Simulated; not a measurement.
Species: Rf III. Configuration: [Rn] 5f14 7s1.75 7p0.25 (fractional occupations, a model configuration). All-electron calculation, scalar-relativistic Kohn-Sham, exchange-only B88, spin-polarised, spherical densities, finite nucleus; open shells are filled with parallel spins first (spin-orbit coupling, left out, can overturn this in heavy ions); Fermi nuclear charge, rms radius 5.95 fm (estimated from 0.836 A^(1/3) + 0.57 fm). Program: a radial shooting solver on a logarithmic mesh with Libxc functionals.

Unscreened Slater integrals over Kohn-Sham orbitals (cm^-1). They are taken over the spin-up orbitals. Empty in this configuration: 6d.

integral,value
"F0(7p,7p)",52217
"F2(7p,7p)",28942
"F0(7p,7s)",58371
"G1(7p,7s)",31696
"F0(7p,5f)",67532
"F2(7p,5f)",10676
"G2(7p,5f)",2799.9
"G4(7p,5f)",2498.8
"F0(7p,6p)",65268
"F2(7p,6p)",16399
"G0(7p,6p)",2950.5
"G2(7p,6p)",4117.1
"F0(7p,6d)",61398
"F2(7p,6d)",24690
"G1(7p,6d)",15420
"G3(7p,6d)",11702
"F0(7s,7s)",69366
"F0(7s,5f)",87734
"G3(7s,5f)",4558.1
"F0(7s,6p)",83816
"G1(7s,6p)",9905.2
"F0(7s,6d)",75966
"G2(7s,6d)",30062
"F0(5f,5f)",212910
"F2(5f,5f)",106120
"F4(5f,5f)",69629
"F6(5f,5f)",51279
"F0(5f,6p)",158270
"F2(5f,6p)",66281
"G2(5f,6p)",38901
"G4(5f,6p)",29339
"F0(5f,6d)",110550
"F2(5f,6d)",31932
"F4(5f,6d)",15942
"G1(5f,6d)",14488
"G3(5f,6d)",11489
"G5(5f,6d)",8828.5
"F0(6p,6p)",136800
"F2(6p,6p)",74832
"F0(6p,6d)",103640
"F2(6p,6d)",48193
"G1(6p,6d)",52062
"G3(6p,6d)",32511
"F0(6d,6d)",87864
"F2(6d,6d)",46356
"F4(6d,6d)",30677

Derived for the open shells (J is the average intra-shell exchange parameter used in DFT+U). 7p: J = F2/5 = 5788 cm^-1.

Cost: the calculation behind this needed 0.24 s on one thread (processor not recorded).
